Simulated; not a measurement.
`[F][Nb]([F])(=[S])[Cl]` + CH₄ → `[CH3][Nb]([F])(=[S])[Cl]` + H–F at 700 K and 1 bar (formal exchange of groups at the Nb–F bond).

Calculated with an electronic-structure code (gas phase, PBE0-D4/def2-TZVP geometries, no zero-point term in ΔE). CBS: MP2 limit from def2 TZ/QZ plus the TZ coupled-cluster correction, frozen cores. This one scheme is used for every species. Elements past krypton have def2 core potentials. For Nb outer-core shells are correlated without core-valence functions, which leaves a few kJ/mol of doubt a bond.

```json
{"species": "`[F][Nb]([F])(=[S])[Cl]`", "CCSD(T)/CBS energy (Eh)": "-1114.29003", "H − E (kJ/mol)": "79.1", "S (J/(mol·K))": "436.5"}
{"species": "CH₄", "CCSD(T)/CBS energy (Eh)": "-40.46206", "H − E (kJ/mol)": "145.9", "S (J/(mol·K))": "224.0"}
{"species": "`[CH3][Nb]([F])(=[S])[Cl]`", "CCSD(T)/CBS energy (Eh)": "-1054.29499", "H − E (kJ/mol)": "180.3", "S (J/(mol·K))": "483.7"}
{"species": "H–F", "CCSD(T)/CBS energy (Eh)": "-100.39570", "H − E (kJ/mol)": "45.2", "S (J/(mol·K))": "198.5"}
```

H − E and S are ideal-gas, rigid-rotor, harmonic terms from PBE0-D4/def2-TZVP, for one conformer and one mirror image of each species. 1 Eh = 2625.50 kJ/mol, R = 8.31446 J/(mol·K).

Problem. By hand: ΔE, ΔH, ΔS and ΔG.

Solution. ΔE = (-1054.29499) + (-100.39570) − (-1114.29003) − (-40.46206) = 0.06140 Eh = 161.2 kJ/mol. Δ(H − E) = 180.3 + 45.2 − 79.1 − 145.9 = 0.5, so ΔH = 161.7 kJ/mol. ΔS = 483.7 + 198.5 − 436.5 − 224.0 = 21.7 J/(mol·K). ΔG = 161.7 − 700 × (21.7)/1000 = 146.5 kJ/mol.

Problem. By hand: the equilibrium constant, and the temperature at which ΔG would vanish if ΔH and ΔS stayed fixed.

Solution. log₁₀ K = −ΔG/(RT ln 10) = -10.9. ΔG = 0 at ΔH/ΔS = 7452 K, far beyond where these terms or the molecules hold.

ΔH outweighs TΔS. A doubt of 5 kJ/mol in ΔE shifts log₁₀ K by 0.4 here. Other conformers and mirror images would add mixing entropy, several J/(mol·K) or more a flexible species. These are equilibria of isolated gas molecules and say nothing of rates. Largest T1 diagnostic: 0.023 (customary marks: 0.02 for closed shells, 0.045 for open ones).

Wall times of runs on species here (2 to 8 atoms): PBE0-D4/def2-TZVP relaxation (4 runs), 0.76 to 32 s each; PBE0-D4/def2-TZVP vibrational analysis (4 runs), 1.2 s to 2.2 min each. They ran on 2 to 4 threads of Arm Neoverse V1 (where recorded). Some hosts were shared, and the program was a development build.
